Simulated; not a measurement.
All-electron atom: H in 1s1 (the NIST ground configuration). All-electron calculation, scalar-relativistic Kohn-Sham, r2SCAN, spin-polarised, spherical densities, finite nucleus; open shells are filled with parallel spins first; meta-GGA in the generalised Kohn-Sham scheme; Gaussian nuclear charge, rms radius 0.8783 fm. Program: a radial shooting solver on a logarithmic mesh with Libxc functionals.

Radial electron density D(r) = 4 pi r^2 rho(r):

```
   r/bohr * D(r) (the largest magnitude, 0.535, reaches the edge; | marks zero)
   0.1074 |   *
   0.1154 |   *
    0.125 |    *
   0.1344 |     *
   0.1456 |      *
   0.1564 |       *
   0.1695 |        *
   0.1821 |         *
   0.1973 |          *
    0.212 |           *
   0.2297 |             *
   0.2468 |               *
   0.2674 |                 *
   0.2873 |                  *
   0.3113 |                     *
   0.3345 |                       *
   0.3624 |                          *
   0.3894 |                            *
   0.4218 |                               *
   0.4533 |                                 *
   0.4911 |                                    *
   0.5278 |                                       *
   0.5717 |                                          *
   0.6144 |                                             *
   0.6656 |                                               *
   0.7153 |                                                 *
   0.7748 |                                                   *
   0.8327 |                                                     *
    0.902 |                                                      *
   0.9694 |                                                      *
     1.05 |                                                      *
    1.128 |                                                     *
    1.222 |                                                   *
    1.314 |                                                 *
    1.423 |                                              *
    1.529 |                                           *
    1.657 |                                       *
     1.78 |                                   *
    1.929 |                               *
    2.073 |                           *
    2.245 |                      *
    2.413 |                  *
    2.614 |              *
    2.809 |           *
    3.043 |        *
     3.27 |      *
    3.543 |    *
    3.807 |  *
    4.124 | *
    4.432 |*
    4.801 |*
     5.16 *
    5.589 *
    6.007 *
```

D(r) has 1 maximum, at r = 0.985 bohr.

Time and hardware: the run behind this took 5.2 s (wall time) on one thread (processor not recorded).
